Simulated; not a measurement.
Values are calculated unless marked as measured or tabulated.
Q: Isoelectronic series with 76 electrons, each ion in its NIST ground configuration. Code: a radial shooting solver on a logarithmic mesh with Libxc functionals. Model: scalar-relativistic Kohn-Sham, r2SCAN, spin-polarised, spherical densities, finite nucleus; open shells are filled with parallel spins first (spin-orbit coupling, left out, can overturn this in heavy ions); meta-GGA in the generalised Kohn-Sham scheme; Fermi nuclear charge, rms radius of each element as measured or else 0.836 A^(1/3) + 0.57 fm. Total energies (hartree) and orbital eigenvalues (eV) (* marks an orbital that is empty in some or all of the ions):

| ion | configuration | E (hartree) | 6s down* | 6s up* | 5d down | 5d up | 5p down | 5p up |
|---|---|---|---|---|---|---|---|---|
| Am19+ | [Xe] 4f14 5d8 | -30254.5986 | -360.5695 | -362.6902 | -473.0263 | -476.5797 | -606.0332 | -609.4585 |
| Fm24+ | [Xe] 4f14 5d8 | -34489.1875 | -518.2430 | -520.6571 | -673.7838 | -677.8005 | -835.3843 | -839.2771 |
| Db29+ | [Xe] 4f14 5d8 | -39113.7913 | -703.0718 | -705.7880 | -904.1039 | -908.5756 | -1097.400 | -1101.747 |

Estimate the row of Ds34+ ([Xe] 4f14 5d8).

A: E (hartree) -44167.8621; 6s down* -916.6636; 6s up* -919.6953; 5d down -1163.799; 5d up -1168.722; 5p down -1392.450; 5p up -1397.241.

Time and hardware: 4 timed runs behind this needed 0.2 to 0.24 s of wall time each, on one thread (processor not recorded).
